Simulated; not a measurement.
`C[CH2][Al]([Cl])[Cl]` + H₂O → `C[CH2][Al]([OH])[Cl]` + HCl at 298.15 K and 1 bar (formal hydrolysis of the Al–Cl bond).

Computed with an electronic-structure code on PBE0-D4/def2-TZVP structures; ΔE is electronic, products minus reactants. CBS: MP2 limit from def2 TZ/QZ plus the TZ coupled-cluster correction, frozen cores. This one scheme is used for every species. One conformer a species, not always the lowest.

```tsv
species	CCSD(T)/CBS energy (Eh)	H − E (kJ/mol)	S (J/(mol·K))
`C[CH2][Al]([Cl])[Cl]`	-1240.84163	200.9	377.2
H₂O	-76.37941	66.4	188.7
`C[CH2][Al]([OH])[Cl]`	-856.82954	233.7	374.7
HCl	-460.38127	26.6	186.8
```

H − E and S are ideal-gas, rigid-rotor, harmonic terms from PBE0-D4/def2-TZVP, for one conformer and one mirror image of each species. 1 Eh = 2625.50 kJ/mol, R = 8.31446 J/(mol·K).

Q: By hand: ΔE, ΔH, ΔS and ΔG.

A: ΔE = (-856.82954) + (-460.38127) − (-1240.84163) − (-76.37941) = 0.01023 Eh = 26.9 kJ/mol. Δ(H − E) = 233.7 + 26.6 − 200.9 − 66.4 = -7.0, so ΔH = 19.9 kJ/mol. ΔS = 374.7 + 186.8 − 377.2 − 188.7 = -4.4 J/(mol·K). ΔG = 19.9 − 298.15 × (-4.4)/1000 = 21.2 kJ/mol.

Q: By hand: the equilibrium constant, and the temperature at which ΔG would vanish if ΔH and ΔS stayed fixed.

A: log₁₀ K = −ΔG/(RT ln 10) = -3.7. ΔH and −TΔS have one sign here, so there is no such temperature.

The number of gas molecules stays the same, so ΔS is small and ΔH decides. A doubt of 5 kJ/mol in ΔE shifts log₁₀ K by 0.9 here. Other conformers and mirror images would add mixing entropy, several J/(mol·K) or more a flexible species. Modes under 60 cm⁻¹, often nearly free rotors, make the harmonic entropy too high. These are equilibria of isolated gas molecules and say nothing of rates. Largest T1 diagnostic: 0.010 (customary marks: 0.02 for closed shells, 0.045 for open ones).

ΔS is within the doubt of such terms, so its sign, and with it that verdict, could turn.

Wall-clock times of runs on species here (2 to 11 atoms): PBE0-D4/def2-TZVP relaxation (4 runs), 0.65 to 62 s each; PBE0-D4/def2-TZVP vibrational analysis (4 runs), 0.8 s to 3.2 min each. They ran on 2 to 4 threads of Arm Neoverse V2 or Intel Xeon Platinum 8259CL (where recorded). Some hosts were shared with other jobs. The program was a development build.
